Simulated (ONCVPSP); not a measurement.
# PBE ONCV dataset for Fr (Z = 87), scalar-relativistic all-electron reference.

```
Element                 : Fr (Z = 87)
Generator               : ONCVPSP 4.0.1
Type                    : optimised norm-conserving Vanderbilt (ONCV)
Functional              : PBE
Relativity              : scalar-relativistic
Frozen core             : [Xe] 4f14 5d10
Valence charge          : 9
Reference configuration : 6s2 6p6 7s1
Partial waves           : 6s+7s: rc 2.50 bohr, ncon 4, nbas 7, qcut 3.6 1/bohr, 2 projectors; 6p: rc 2.85 bohr, ncon 4, nbas 9, qcut 4.8 1/bohr, 2 projectors, debl 1.1 Ha; d scattering state at 0.35 Ha: rc 2.90 bohr, ncon 3, nbas 8, qcut 3.3 1/bohr, 2 projectors, debl 0.5 Ha
Local potential         : polynomial inside 2.35 bohr (lpopt 5, dvloc0 0 Ha)
Core correction         : Teter function, fcfact 4.75, rcfact 1.45
```

All-electron outer shells of the reference configuration (PBE, scalar-relativistic, ld1.x):

| shell | level (eV) | outermost node (bohr) | outermost maximum (bohr) |
| --- | --- | --- | --- |
| 6s | -28.45 | 0.88 | 1.58 |
| 6p | -12.21 | 1.01 | 1.93 |
| 7s | -2.17 | 2.12 | 4.58 |

Results:

```json
{
  "Cutoffs needed": "6.6 Ha and 17 Ha (the cutoffs (Ha) at which the residual kinetic energy of the hardest occupied pseudo-wave falls to 1 and 0.1 mHa per electron)",
  "Ghost test": "no bound ghost flagged; GHOST(+) flagged for s at 96.8 eV",
  "Largest excitation error": "-129 meV (all-electron minus pseudo) for 6s1 6p6 7s1, out of 4 test configurations",
  "rms error of d²Exc/dni dnj": "4.76 mHa without and 1.58 mHa with the model core"
}
```

Generation and tests took about 6.2 s on one core of a shared server CPU.
